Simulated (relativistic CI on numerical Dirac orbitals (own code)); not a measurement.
**Level scheme of Fm19+**

These numbers are calculated, not measured: Dirac-Coulomb-Breit CI, separate exchange-only KLI orbitals for each configuration, model QED, unscaled Slater integrals (own radial code, finite nucleus).

Configurations in the expansion (outside the closed core [Xe] 4f14): 5d¹⁰5f6s², 5d¹⁰5f²6s, 5d¹⁰6s²6p, 5d¹⁰5f6s6p, 5d¹⁰6s6p², 5d¹⁰5f6s6d, 5d¹⁰6s²5g, 5d⁹5f²6s², 5d¹⁰6s²6d, 5d¹⁰5f6s6f, 5d¹⁰5f²6d, 5d¹⁰5f³, 5d⁹5f⁴, 5d¹⁰6s6p6d, 5d¹⁰6p²6d, 5d¹⁰6p6d². Double excitations out of closed p, d and f shells are left out; levels of such configurations are missing from the list, as are those of other unlisted configurations, and high levels can miss mixing partners.

The lowest level is 5d¹⁰5f6s² ²F°5/2, with 100 % of that term; Hund's rules for 5d¹⁰5f6s² give ²F° with J = 5/2, in agreement.

```
No.  Configuration  Term     J   E (eV)    %  Next component (%)  Lifetime (s)
  1      5d¹⁰5f6s²   ²F°   5/2   0.0000  100                                  
  2      5d¹⁰5f6s²   ²F°   7/2   3.1356  100                          5.36e-03
  3      5d¹⁰6s²6p   ²P°   1/2  10.1415  100                          7.58e-03
  4      5f²(3H)6s    ⁴H   7/2  17.8376   89               10 ²G      4.56e-06
  5      5f²(3H)6s    ⁴H   9/2  18.6884   67               17 ²H      1.00e-06
  6      5f²(3F)6s    ⁴F   3/2  19.2574   85               14 ²D      1.21e-07
  7      5f²(3F)6s    ⁴F   5/2  19.9169   71               15 ²D      1.88e-07
  8      5f²(3H)6s    ⁴H  11/2  20.9448   93                7 ²H      4.87e-03
  9      5f²(1G)6s    ²G   9/2  21.4783   32               32 ⁴F      1.39e-07
 10      5f²(3F)6s    ⁴F   7/2  21.5423   86               10 ²G      5.04e-07
 11      5f²(3H)6s    ²H   9/2  22.5630   67               23 ⁴F      4.68e-07
 12      5f²(3H)6s    ⁴H  13/2  22.8288   90               10 ²I      1.07e-02
 13      5f²(1G)6s    ²G   7/2  22.8521   57               26 ²F      1.21e-07
 14      5f²(3F)6s    ²F   5/2  22.9591   49               27 ⁴F      7.09e-08
 15      5f²(3P)6s    ⁴P   1/2  23.6304   84               11 ²S      2.54e-07
 16      5f²(3P)6s    ⁴P   3/2  24.5905   61               29 ²D      9.51e-08
 17      5f²(3P)6s    ⁴P   5/2  24.5962   48               33 ²F      5.09e-07
 18      5f²(3H)6s    ²H  11/2  24.7199   59               38 ²I      1.21e-02
 19      5f²(1G)6s    ²G   9/2  25.1120   50               43 ⁴F      1.15e-07
 20      5f²(3P)6s    ⁴P   3/2  25.5560   37               36 ²D      4.24e-08
 21      5f²(1I)6s    ²I  13/2  26.3624   89               10 ⁴H      3.71e-03
 22      5f²(3F)6s    ²F   7/2  26.5211   73               21 ²G      2.52e-07
 23      5f²(1I)6s    ²I  11/2  26.8467   62               34 ²H      2.43e-03
 24      5f²(3P)6s    ²P   1/2  27.1388   88                8 ⁴P      1.68e-07
 25     5d¹⁰5f6s6p    ⁴G   5/2  27.3764   40     16 5d¹⁰5f²6s ⁴P      8.38e-09
 26      5f²(1D)6s    ²D   5/2  27.8535   34               27 ⁴P      3.21e-09
 27      5f²(3P)6s    ²P   3/2  29.1772   74               16 ²D      4.70e-09
 28     5d¹⁰5f6s6p    ⁴G   7/2  29.8656   50               20 ²G      3.13e-10
 29     5d¹⁰5f6s6p    ⁴F   3/2  30.8174   52               29 ²D      3.07e-10
 30     5d¹⁰5f6s6p    ⁴D   5/2  30.9974   24               23 ⁴F      2.56e-10
 31     5d¹⁰5f6s6p    ⁴D   7/2  31.3625   41               22 ⁴F      1.27e-09
 32      5f²(1S)6s    ²S   1/2  33.0430   82                8 ²P      1.09e-08
 33     5d¹⁰5f6s6p    ⁴G   9/2  33.6913   35               32 ²G      2.77e-10
 34     5d¹⁰5f6s6p    ²F   5/2  34.3481   41               40 ²D      2.45e-10
 35     5d¹⁰5f6s6p    ²G   7/2  34.6764   51               24 ²F      2.12e-10
 36        5d¹⁰5f³   ⁴I°   9/2  38.8808   76              21 ²H°      1.60e-05
 37        5d¹⁰5f³   ⁴I°  11/2  41.2632   93               7 ²H°      3.16e-05
 38        5d¹⁰5f³   ⁴F°   3/2  41.6150   52              32 ²D°      2.86e-06
 39        5d¹⁰5f³   ²G°   9/2  42.9944   35              29 ²H°      3.99e-06
 40        5d¹⁰5f³   ⁴G°   5/2  42.9993   41              33 ⁴F°      3.35e-06
 41        5d¹⁰5f³   ⁴I°  13/2  43.0196   80              17 ²K°      2.11e-05
 42      6s6p²(3P)    ⁴P   1/2  43.4612   58               26 ²S      1.22e-10
 43      5d¹⁰6s²6p   ²P°   3/2  43.6768   99                          9.64e-08
 44        5d¹⁰5f³   ⁴F°   5/2  43.8260   50              39 ⁴G°      4.93e-06
 45        5d¹⁰5f³   ⁴S°   3/2  43.8294   51              25 ²P°      2.35e-06
 46        5d¹⁰5f³   ²G°   7/2  43.9493   49              38 ⁴F°      4.05e-06
 47        5d¹⁰5f³   ⁴I°  15/2  44.3684   57              34 ²K°      1.64e-05
 48        5d¹⁰5f³   ⁴G°   7/2  44.8598   68              25 ⁴F°      5.72e-06
 49        5d¹⁰5f³   ²K°  13/2  45.6195   75              20 ⁴I°      8.77e-06
 50        5d¹⁰5f³   ²H°  11/2  45.7637   52              26 ⁴G°      2.23e-06
 51        5d¹⁰5f³   ⁴F°   9/2  45.7799   54              24 ²H°      4.17e-06
 52        5d¹⁰5f³   ²P°   1/2  46.0076   53              47 ⁴D°      1.89e-06
 53        5d¹⁰5f³   ⁴D°   3/2  46.0195   35              29 ²D°      2.55e-06
 54        5d¹⁰5f³   ⁴D°   5/2  46.3060   41              40 ²D°      2.02e-06
 55        5d¹⁰5f³   ⁴G°   9/2  46.6786   69              25 ²H°      7.19e-06
 56        5d¹⁰5f³   ²G°   7/2  46.6974   49              35 ⁴F°      3.00e-06
 57        5d¹⁰5f³   ²L°  15/2  46.8126   53              33 ⁴I°      3.04e-05
 58        5d¹⁰5f³   ²H°  11/2  47.2519   69              27 ²I°      3.73e-06
 59        5d¹⁰5f³   ²D°   3/2  47.4129   39              21 ⁴D°      1.63e-06
 60        5d¹⁰5f³   ²D°   5/2  47.9888   73              13 ⁴D°      1.51e-06
 61        5d¹⁰5f³   ⁴G°  11/2  48.4588   55              34 ²I°      2.71e-06
 62        5d¹⁰5f³   ²H°   9/2  48.5906   58              19 ⁴F°      2.67e-06
 63        5d¹⁰5f³   ⁴D°   1/2  48.7370   53              47 ²P°      2.12e-06
 64        5d¹⁰5f³   ⁴D°   7/2  49.1134   89               8 ²F°      2.61e-06
 65        5d¹⁰5f³   ²I°  13/2  49.1597   92               8 ²K°      1.41e-06
 66        5d¹⁰5f³   ²D°   3/2  49.4146   48              27 ⁴D°      1.51e-06
 67        5d¹⁰5f³   ²L°  17/2  49.5254  100                          6.48e-03
 68        5d¹⁰5f³   ²K°  15/2  49.7345   53              38 ²L°      1.20e-05
 69        5d¹⁰5f³   ²G°   9/2  49.9236   48              30 ²H°      2.20e-06
 70        5d¹⁰5f³   ²F°   5/2  50.2365   52              32 ⁴D°      7.09e-07
```

Energies count from the lowest computed level; ° marks odd parity; lifetimes are radiative, by E1, M1, E2, M2, E3 decay to levels of this space only. Percentages are summed over parent terms; the parents shown are those of the largest component, closed shells are left out there.

The mean weight of the leading LS term, summed over parents, in these 70 levels is 62 %, and that of the leading jj configuration (from the same eigenvectors) 82 %, so jj coupling describes them better and the LS labels are nominal.

At this charge transitions that keep the count of f electrons are usually good to a few per cent. Terms inside the open d or f shell come out 10 to 20 % too wide with unscaled integrals. Levels that differ in their count of f electrons can be misplaced by several ten thousand cm⁻¹, since the correlation energy of f electrons is missing or only estimated; rates across such gaps can be off by orders of magnitude.

LS names give the leading component of a level, which can be under half, so a name can repeat, a term be missing and a line seem to break the LS rules.

Cost: the calculation behind this took 2.5 s on one thread of Intel Xeon Platinum 8375C (Ice Lake). The host was shared with other jobs.
